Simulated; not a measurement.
System: BPH3, net charge -1, singlet state. 
Structure (B3LYP-D3(BJ)/def2-TZVP minimum search):
```
P
H 1 1.4143
H 1 1.4541 2 95.62
B 1 1.8542 2 112.38 3 132.19
H 4 1.2218 1 107.29 2 -154.09
```
Charge -1, spin multiplicity 1.

Basis-set convergence of Hartree-Fock and MP2 correlation energies (hartree) with the program. Correlated levels leave the core frozen; radicals and triplets are spin-unrestricted; no spin-orbit term is included. No relativistic terms.

```json
[
 {"basis": "def2-SVPD", "functions": "68", "E(HF)": "-366.93663", "E(corr, MP2)": "-0.23358"},
 {"basis": "def2-TZVPPD", "functions": "136", "E(HF)": "-367.08366", "E(corr, MP2)": "-0.27947"},
 {"basis": "def2-QZVPPD", "functions": "238", "E(HF)": "-367.09516", "E(corr, MP2)": "-0.29798"}
]
```

### Question
Extrapolate the correlation energy of the two largest sets (X = 3 and 4) as X^-3.

### Answer
E(corr) = (64·(-0.29798) - 27·(-0.27947))/37 = -0.3115 Eh, an estimate of the basis-set limit. The largest set recovers 95.7 % of it.
